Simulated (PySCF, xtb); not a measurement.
CClF₂NOSi, SMILES O=C=N[Si](F)(F)Cl. One conformer was computed; it need not be the lowest.

Harmonic wavenumbers (cm⁻¹) from GFN2-xTB run with xtb at its own minimum, in rising order: 29, 57, 153, 163, 236, 238, 255, 494, 496, 521, 717, 878, 912, 1556, 2522.

Question: What does B3LYP-D3(BJ)/def2-SVP (PySCF) give at its own minimum? (Estimate from the structure and the level; the computed values follow.)

Answer: 43, 53, 214, 216, 301, 324, 332, 530, 618, 620, 698, 917, 993, 1561, 2467. Paired by order, the mean absolute difference is 54 cm⁻¹ and the zero-point energies are 13.2 and 14.1 kcal/mol.
